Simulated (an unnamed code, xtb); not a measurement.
One start relaxed at several levels (xtb for GFN2-xTB, else the unnamed code in def2-TZVP; correlated levels with the program's default frozen cores; the unnamed code runs restricted): CH5NSi2 (intended: SMILES [SiH3]C1=N[SiH2]1), unrefined distance-geometry conformer 4.

```xyz
9

Si    -1.1588     1.1265     0.2174
C      0.2958     0.1208    -0.3301
N      1.3041     0.0388    -1.1213
Si     1.2532    -1.4157    -0.1055
H     -1.2671     1.1152     1.7016
H     -1.0409     2.5205    -0.2523
H     -2.4100     0.6012    -0.3495
H      2.0827    -1.4881     1.0938
H      0.9411    -2.6191    -0.8540
```
Charge 0, spin multiplicity 1.

MP2 started from a stationary point reached with PBE0/def2-TZVP. Bonds are judged by distance (1.2 times the sum of covalent radii, 1.32 for bridging hydrogen, 1.5 where pieces are held stiffly; atoms across a flat four-ring of two O, N, S or halogen bridges, and doubly bridged s-block atoms, are not joined).

```json
[
 {"level": "GFN2-xTB", "first stationary point": "minimum", "lowering from it (kcal/mol)": "0.0", "final structure": "same bonds", "point group": "Cs", "C–N bonds (Å)": "1.290", "C–Si bonds (Å)": "1.849 to 1.873", "N–Si bonds (Å)": "1.781", "lowest mode (cm⁻¹)": "86", "rough cost (core-s, shared machine)": "-"},
 {"level": "PBE", "first stationary point": "minimum", "lowering from it (kcal/mol)": "0.0", "final structure": "same bonds", "point group": "Cs", "C–N bonds (Å)": "1.288", "C–Si bonds (Å)": "1.820 to 1.883", "N–Si bonds (Å)": "1.826", "lowest mode (cm⁻¹)": "99", "rough cost (core-s, shared machine)": "200"},
 {"level": "PBE0", "first stationary point": "minimum", "lowering from it (kcal/mol)": "0.0", "final structure": "same bonds", "point group": "Cs", "C–N bonds (Å)": "1.279", "C–Si bonds (Å)": "1.801 to 1.875", "N–Si bonds (Å)": "1.796", "lowest mode (cm⁻¹)": "97", "rough cost (core-s, shared machine)": "400"},
 {"level": "MP2", "first stationary point": "minimum", "lowering from it (kcal/mol)": "0.0", "final structure": "same bonds", "point group": "Cs", "C–N bonds (Å)": "___", "C–Si bonds (Å)": "___", "N–Si bonds (Å)": "___", "lowest mode (cm⁻¹)": "93", "rough cost (core-s, shared machine)": "900 (from a pre-relaxed start)"}
]
```

Q: Estimate the withheld MP2 entries.

A: 
- MP2, C–N bonds (Å): 1.300
- MP2, C–Si bonds (Å): 1.807 to 1.878
- MP2, N–Si bonds (Å): 1.812
